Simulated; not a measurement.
Born–Oppenheimer molecular dynamics of CAlClFN (5 atoms, charge 0, multiplicity 1). It starts from a relaxed structure.

All numbers below come from RKS LDA/def2-SVP.

```yaml
ensemble: NVT, Nosé–Hoover chain
time_step: 12 fs
steps_asked: 40
set_temperature: 500 K
thermostat: time constant 100 fs, chain length 5
seed: 863794
```

First frame:

```xyz
5
Properties=species:S:1:pos:R:3
N 1.272 -1.365 1.591
C 0.646 -0.742 0.827
Al -0.360 0.268 -0.434
F -1.586 -0.482 -1.235
Cl 0.077 2.248 -0.791
```

Task: What does the run give?

Result: All steps were run.

```
steps done                                               : 40
time covered                                             : 480 fs
mean temperature over the second half                    : 22791 K
spread of the potential energy over the second half      : 4433.7 meV per atom
mean potential energy of the second half above the start : 6784.5 meV per atom
```

The conserved energy changed by up to 1e+06 meV per atom, so the integration failed: the time step of 12 fs is too long for the fastest motions that this run met, and the later frames carry no physical meaning.

Task: What happens to the structure?

Result: Parted: N1–C2 1.17 → 20.49 Å, C2–Al3 1.90 → 24.12 Å, Al3–F4 1.65 → 21.51 Å, Al3–Cl5 2.06 → 25.03 Å. It ends as Al + C + Cl + F + N. Pairs count as bonded within 1.25 times the sum of covalent radii (0.12 Å more for H–H). Another seed would give other details.

Task: How do temperature and energy run in time?

Result: 
```
time (fs)   T (K)  potential energy less start (eV)  conserved less start (meV/atom)
      0.0     500                             0.000                             0.00
     24.0  112096                             7.546                         38495.90
     48.0   17728                            19.730                         77832.30
     72.0    4423                            21.439                         78296.78
     96.0    4083                            20.191                         78266.36
    120.0   82465                            24.820                        110080.78
    144.0    5024                            25.930                        110104.90
    168.0    2589                            25.238                        110100.21
    192.0     775                            25.461                        110136.16
    216.0     699                            25.103                        110121.55
    240.0    1349                            24.646                        110117.74
    264.0    2228                            24.027                        110144.63
    288.0   99359                            38.046                        142923.26
    312.0  162526                            29.760                       1032584.86
    336.0    4136                            29.771                       1032584.86
    360.0     931                            29.774                       1032584.86
    384.0     363                            29.776                       1032584.86
    408.0     186                            29.777                       1032584.86
    432.0     114                            29.778                       1032584.86
    456.0      80                            29.778                       1032584.86
    480.0      63                            29.778                       1032584.86
```

Time of the run: 5.4 min on 1 thread of Arm Neoverse V1, with other jobs on the host, peak memory 0.13 GiB.
